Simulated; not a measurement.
`[CH3][AlH][I]` + `ClC1=CCOC1` → `[CH3][Al]([Cl])[I]` + `C1=CCOC1`  (formal exchange of groups at the Al–H bond)

Isolated molecules relaxed with PBE0-D4/def2-TZVP; ΔE leaves out vibrations. CCSD(T)/CBS is the MP2 limit (def2-TZVPP, def2-QZVPP) plus CCSD(T) − MP2 in def2-TZVPP, frozen cores. DFT in def2-TZVPP. B3LYP here is the variant with VWN-RPA as its local correlation; programs differ in this. def2 core potentials past Kr. For I outer-core shells are correlated without core-valence functions, which leaves a few kJ/mol of doubt a bond.

```json
{"level": "PBE-D4", "ΔE (kJ/mol)": "-210.6", "difference from CCSD(T)/CBS": "16.2"}
{"level": "r2SCAN-D4", "ΔE (kJ/mol)": "-223.3", "difference from CCSD(T)/CBS": "3.5"}
{"level": "PBE0-D4", "ΔE (kJ/mol)": "-218.2", "difference from CCSD(T)/CBS": "8.6"}
{"level": "ωB97X-V", "ΔE (kJ/mol)": "-219.4", "difference from CCSD(T)/CBS": "7.4"}
{"level": "PBE", "ΔE (kJ/mol)": "-211.1", "difference from CCSD(T)/CBS": "15.7"}
{"level": "PBE0", "ΔE (kJ/mol)": "-218.5", "difference from CCSD(T)/CBS": "8.3"}
{"level": "B3LYP", "ΔE (kJ/mol)": "-221.1", "difference from CCSD(T)/CBS": "5.7"}
{"level": "HF/def2-TZVPP", "ΔE (kJ/mol)": "-235.2", "difference from CCSD(T)/CBS": "-8.4"}
{"level": "MP2/def2-TZVPP", "ΔE (kJ/mol)": "-225.7", "difference from CCSD(T)/CBS": "1.1"}
{"level": "SCS-MP2/def2-TZVPP", "ΔE (kJ/mol)": "-222.9", "difference from CCSD(T)/CBS": "3.9"}
{"level": "CCSD(T)/def2-TZVPP", "ΔE (kJ/mol)": "-222.9", "difference from CCSD(T)/CBS": "3.9"}
{"level": "HF/def2-QZVPP", "ΔE (kJ/mol)": "-235.4", "difference from CCSD(T)/CBS": "-8.6"}
{"level": "MP2/def2-QZVPP", "ΔE (kJ/mol)": "-228.0", "difference from CCSD(T)/CBS": "-1.2"}
{"level": "SCS-MP2/def2-QZVPP", "ΔE (kJ/mol)": "-225.6", "difference from CCSD(T)/CBS": "1.2"}
{"level": "MP2/CBS(def2)", "ΔE (kJ/mol)": "-229.6", "difference from CCSD(T)/CBS": "-2.8"}
{"level": "CCSD/CBS(def2)", "ΔE (kJ/mol)": "-229.7", "difference from CCSD(T)/CBS": "-2.9"}
{"level": "CCSD(T)/CBS", "ΔE (kJ/mol)": "-226.8", "difference from CCSD(T)/CBS": "0"}
```

Largest T1 diagnostic among the species: 0.011.

In def2-TZVPP, CCSD(T) changes the Hartree–Fock value by +12.3 kJ/mol (the triples alone add +2.9 kJ/mol) and MP2 changes it by +9.5 kJ/mol. From PBE to PBE0 (25 % exact exchange), in def2-TZVPP and without D4, ΔE moves by −7.4 kJ/mol.

CCSD(T)/CBS has its own doubt, a few kJ/mol and more with outer-core shells, so smaller differences from it don't rank the levels.

Wall-clock times of runs on species here (7 to 11 atoms): PBE-D4/def2-TZVPP single point (4 runs), 1.4 to 3.1 s each; PBE0-D4/def2-TZVPP single point (4 runs), 1.4 to 3.7 s each; wB97X-V/def2-TZVPP single point (4 runs), 3.9 to 9 s each; MP2/def2-QZVPP single point (4 runs), 10 to 27 s each; CCSD(T)/def2-TZVPP single point (4 runs), 41 s to 3.9 min each; PBE0-D4/def2-TZVP vibrational analysis (3 runs), 68 s to 2.1 min each. They ran on 2 to 4 threads of AMD EPYC 9R14 or Arm Neoverse V2 (where recorded). Some hosts were shared, so the times are rough. The program was a development build.
